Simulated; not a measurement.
Values are calculated unless marked as measured or tabulated.
Species: B2+. Configuration: [He] 2s1 (the NIST ground configuration).

Code: a radial shooting solver on a logarithmic mesh with Libxc functionals. Model: Dirac Kohn-Sham, PBE, spin-unpolarised, spherical densities, finite nucleus; Fermi nuclear charge, rms radius 2.406 fm.

Energy parts (eV):
| part | energy |
|---|---|
| total | -635.845 |
| kinetic | 634.663 |
| electron-nucleus | -1389.457 |
| Hartree | 206.079 |
| exchange-correlation | -87.130 |

Orbitals (lengths in bohr, moments of r in powers of bohr):
| orbital | occ. | eigenvalue (eV) | <r> | <r^4> |
|---|---|---|---|---|
| 1s1/2 | 2 | -211.1734 | 0.3282 | 0.05663 |
| 2s1/2 | 1 | -31.4751 | 1.640 | 17.14 |

The highest occupied level is 2s1/2 at -31.475 eV. The electron density at the nucleus is 72.75 e/bohr^3. The density falls to 0.001 e/bohr^3 at r = 2.88 bohr. For comparison, the ionisation energy in NIST's Atomic Spectra Database is 37.931 eV (measured). In exact Kohn-Sham theory the highest level is minus the ionisation energy, but local and semilocal functionals leave it too shallow, through self-interaction and a potential that decays too fast; potentials with the right tail come closer. Summed over all electrons, <r^2> = 3.450 bohr^2, which gives a Langevin (diamagnetic) susceptibility term of -2.73 x 10^-6 cm^3/mol.

Beside tabulated values, note that spin-unpolarised runs miss the spin-polarisation part of the exchange energy of open shells.

Time and hardware: the calculation behind this took 0.04 s on one thread (processor not recorded).
